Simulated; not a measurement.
Results of a calculation; reference values are marked as such.
Species: the zirconium ion Zr+. Configuration: [Kr] 4d2 5s1 (the NIST ground configuration).

Code: a radial shooting solver on a logarithmic mesh with Libxc functionals. Model: non-relativistic Kohn-Sham, exchange-only B88, spin-polarised, spherical densities, point nucleus; open shells are filled with parallel spins first (spin-orbit coupling, left out, can overturn this in heavy ions); relativity is left out, which matters for an element this heavy.

Energy parts (hartree):
total: -3538.83575
kinetic: 3538.83575
electron-nucleus: -8421.51964
Hartree: 1454.27664
exchange: -110.42851

Orbitals (lengths in bohr, moments of r in powers of bohr):
orbital  occ.  eigenvalue (hartree)      <r>
1s up       1             -640.5316  0.03814
1s down     1             -640.5314  0.03814
2s up       1             -87.55479   0.1674
2s down     1             -87.54846   0.1674
2p up       3             -80.26897   0.1437
2p down     3             -80.26439   0.1437
3s up       1             -14.45969   0.4703
3s down     1             -14.45576   0.4702
3p up       3             -11.72411   0.4673
3p down     3             -11.71969   0.4672
3d up       5              -6.73568   0.4516
3d down     5              -6.72923   0.4515
4s up       1              -2.14077    1.244
4s down     1              -2.09384    1.235
4p up       3              -1.41016    1.385
4p down     3              -1.35524    1.368
4d up       2              -0.37629    2.146
5s up       1              -0.36563    3.469
4d down     0              -0.29342    2.082

The highest occupied level is 5s up at -9.949 eV. The electron density at the nucleus is 4.453e+04 e/bohr^3. The spin density at the nucleus is 5.281 e/bohr^3 (1s 0.033, 2s -0.140, 3s 0.061, 4s -0.981, 5s 6.308). For comparison, the ionisation energy in NIST's Atomic Spectra Database is 13.130 eV (measured). In exact Kohn-Sham theory the highest level is minus the ionisation energy, but local and semilocal functionals leave it too shallow, through self-interaction and a potential that decays too fast; potentials with the right tail come closer. The density falls to 0.001 e/bohr^3 at r = 4.51 bohr. Summed over all electrons, <r^2> = 45.98 bohr^2, which gives a Langevin (diamagnetic) susceptibility term of -36.4 x 10^-6 cm^3/mol.

Cost: the calculation behind this needed 0.17 s on one thread (processor not recorded).
